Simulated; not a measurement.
Someone proposes this structure and relaxes it. Al(Me)(OH) (intended: SMILES [CH3][Al][OH]), every atom displaced at random, sigma 0.40 A.

```xyz
7

Al    -0.0086    -1.4627    -0.0279
C     -0.4893     0.7904    -0.6773
H     -0.8996     1.6105    -0.4823
H      0.1924     0.7051    -1.6122
H      1.4731     2.5402    -0.8115
O      0.3194    -2.1408     1.0899
H     -0.5874    -2.0427     2.5212
```
Charge 0, spin multiplicity 2.

Level of theory: CAM-B3LYP/def2-TZVP, unrestricted.

After 25 energy evaluations the energy has fallen by 1195.9 kJ/mol and the intended bonds are there. Against the start: Newly counted as bonds: Al1–C2 (2.39 → 1.97 Å), C2–H5 (2.63 → 1.09 Å), O6–H7 (1.70 → 0.96 Å). The end point (Cs): minimum.

Final geometry:
Distances (Å): Al1–C2 1.970, Al1–O6 1.698, C2–H3 1.093, C2–H4 1.089, C2–H5 1.093, O6–H7 0.957; angles (°): C2–Al1–O6 119.7, Al1–C2–H3 109.6, Al1–C2–H4 112.9, Al1–C2–H5 109.5, H3–C2–H4 108.4, H3–C2–H5 107.9, H4–C2–H5 108.4, Al1–O6–H7 128.1.

Another start of this set ends 6.46 kJ/mol lower at this level (same bonds; that end against this one: another conformation, C–Al–O–H torsions 180° against 0°; Cs). At the end point <S²> = 0.75. Bonds are judged by distance (1.2 times the sum of covalent radii, 1.32 for bridging hydrogen, 1.5 where pieces are held stiffly; atoms across a flat four-ring of two O, N, S or halogen bridges, and doubly bridged s-block atoms, are not joined).
